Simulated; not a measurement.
All-electron atom: Lr in [Rn] 5f13 7s1 7p3 (not the ground configuration).

Method: scalar-relativistic Kohn-Sham, r2SCAN, spin-unpolarised, spherical densities, finite nucleus; meta-GGA in the generalised Kohn-Sham scheme; Fermi nuclear charge, rms radius 5.95 fm (estimated from 0.836 A^(1/3) + 0.57 fm); computed with a radial shooting solver on a logarithmic mesh with Libxc functionals.

Energy parts (eV):
total: -1020310.91
kinetic: 1268449.68
electron-nucleus: -2644873.84
Hartree: 371931.73
exchange-correlation: -15818.48

Orbitals (lengths in bohr, moments of r in powers of bohr; <r^-3> diverges for s and p1/2; r(max) is where P^2 peaks; r(90%) holds 90 % of the orbital's charge):
orbital  occ.  eigenvalue (eV)  <r^-3>    r(max)  r(90%)      <r^2>
1s          2        -153922.0       -  0.006490  0.0215  0.0001869
2s          2        -30169.72       -   0.04014  0.0753   0.002747
2p          6        -23895.69   78170   0.03566  0.0761   0.002641
3s          2        -7909.982       -    0.1147   0.183    0.01766
3p          6        -6206.954   19880    0.1205   0.196    0.01999
3d         10        -4979.337    1955   0.09926   0.186    0.01687
4s          2        -2161.800       -    0.2543   0.379    0.07965
4p          6        -1607.036    5549    0.2774   0.420    0.09633
4d         10        -1136.782   508.6    0.2799   0.443     0.1041
4f         14        -671.2932   117.8    0.2388   0.443    0.09726
5s          2        -517.6152       -    0.5155   0.756     0.3223
5p          6        -339.1962    1450    0.5793   0.866     0.4187
5d         10        -175.2496   113.6    0.6424    1.02     0.5575
5f         13         -24.9949   15.49    0.7565    1.50      1.094
6s          2         -84.2829       -     1.069    1.65      1.508
6p          6         -41.2897   236.0     1.296    2.09      2.374
7s          1          -9.4785       -     2.691    4.53      10.91
7p          3          -3.4981   19.58     3.703    6.32      21.08

The highest occupied level is 7p at -3.498 eV. The density falls to 0.001 e/bohr^3 at r = 5.75 bohr.

The run behind this took 0.18 s of wall time on one thread (processor not recorded).
